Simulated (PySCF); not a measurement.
Ga(H)3(SH2) (GaH₅S), SMILES S.[GaH3] (of its parts, which are bonded in the computed structure), neutral, multiplicity 1. Atoms are numbered in the order given.

```xyz
7

Ga    -0.9206    -0.0039     0.0000
H     -1.0784     0.7750     1.3592
H     -1.0784     0.7750    -1.3592
H     -1.0427    -1.5751     0.0000
S      1.7396     0.1083     0.0000
H      1.9517    -0.7935     0.9737
H      1.9517    -0.7935    -0.9737
```

Coordinates come from a B3LYP-D3(BJ)/def2-TZVP optimisation.

These are PySCF with TDA-CAM-B3LYP/def2-SVPD values and carry that method's errors.

Vertical excitations.  State labels are in the subgroup Cs.

```csv
state,symmetry,energy (eV),λ (nm),f,main pairs
S1,A',6.31,196,0.001,"HOMO→LUMO 66 %, HOMO→LUMO+1 24 %"
S2,A",6.38,194,0.000,"HOMO−1→LUMO 59 %, HOMO−1→LUMO+1 29 %"
S3,A",6.73,184,0.000,HOMO−2→LUMO+2 88 %
S4,A',6.92,179,0.056,"HOMO−2→LUMO 47 %, HOMO→LUMO+1 35 %, HOMO→LUMO 13 %"
S5,A',7.10,175,0.123,"HOMO−2→LUMO 45 %, HOMO→LUMO+1 35 %, HOMO→LUMO 14 %"
S6,A",7.12,174,0.088,"HOMO−1→LUMO+1 66 %, HOMO−1→LUMO 30 %"
S7,A",7.32,169,0.001,HOMO→LUMO+2 92 %
S8,A',7.40,168,0.029,HOMO−1→LUMO+2 96 %
S9,A",8.24,150,0.000,"HOMO−1→LUMO+7 48 %, HOMO→LUMO+8 32 %, HOMO→LUMO+4 8 %"
S10,A',8.24,150,0.601,HOMO−2→LUMO+1 75 %
T1,A',5.88,211,0,"HOMO→LUMO 52 %, HOMO→LUMO+1 31 %, HOMO→LUMO+3 9 %"
T2,A",5.93,209,0,"HOMO−1→LUMO 50 %, HOMO−1→LUMO+1 32 %, HOMO−1→LUMO+3 10 %"
T3,A",6.22,199,0,HOMO−2→LUMO+2 88 %
T4,A',6.46,192,0,HOMO−2→LUMO 75 %
```
Triplets are in the Tamm–Dancoff approximation.
